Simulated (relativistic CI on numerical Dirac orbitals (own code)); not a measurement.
Calculated at this level of theory: Dirac-Coulomb-Breit CI, KLI orbitals optimised for each configuration, model QED, unscaled Slater integrals (own radial code, finite nucleus).

Configuration list (outside the closed core [Ne]): 3s²3p², 3s²3p3d, 3s3p³, 3s²3d², 3p⁴, 3s3p²3d, 3p²3d², 3s3p3d², 3p³3d, 3s²3d4s, 3s²3p4s, 3s²3d4p, 3s²3p4p, 3s3p3d4s, 3s²3p4d, 3p³4s, 3s²3p4f, 3s3p3d4p, 3s3p²4s, 3p³4p, 3p²3d4s, 3s3p²4p, 3s²4s², 3p²3d4p, 3s3p²4d, 3s²3p5s, 3s3p²4f, 3s²4s4p, 3s²3p5p, 3s²3p5d, 3s²4p², 3s²3p5f, 3s²3p5g, 3s3p4s², 3s3p4s4p, 3s²3p6s. Levels of other configurations are missing.

At this charge energies of transitions that change n are usually good to better than 1 %, and those within a shell (Δn = 0) to a few per cent.

Outline of the computed level scheme of Ds XCVII. Lowest level of each configuration: 3s²3p² ³P0 at 0.00 eV; 3s3p³ ³P°2 at 3017.05 eV; 3s²3p3d ³F°2 at 3053.55 eV; 3s3p²3d ³D1 at 3388.83 eV; 3p⁴ ³P2 at 6087.70 eV; 3s²3d² ³F2 at 6179.46 eV.

Some strong electric-dipole decays among the lowest 45 levels: 3s²3d² ³P0 → 3s²3p3d ³D°1 (4.5e+14 s⁻¹); 3s²3d² ³F2 → 3s²3p3d ³D°1 (3.1e+14 s⁻¹); 3s²3p3d ³D°1 → 3s²3p² ³P0 (2.7e+14 s⁻¹); 3s3p²3d ³D1 → 3s3p³ ¹P°1 (2.6e+14 s⁻¹); 3s²3p3d ³P°1 → 3s²3p² ³P1 (2.4e+14 s⁻¹); 3s3p³ ¹D°2 → 3s²3p² ¹D2 (2.3e+14 s⁻¹); 3s²3p3d ³P°0 → 3s²3p² ³P1 (1.9e+14 s⁻¹); 3p⁴ ¹S0 → 3s3p³ ¹P°1 (1.9e+14 s⁻¹).

LS names give the leading component of a level, which can be under half, so a name can repeat, a term be missing and a line seem to break the LS rules.

Run time: the run behind this took 4.5 s of wall time on one thread (processor not recorded).
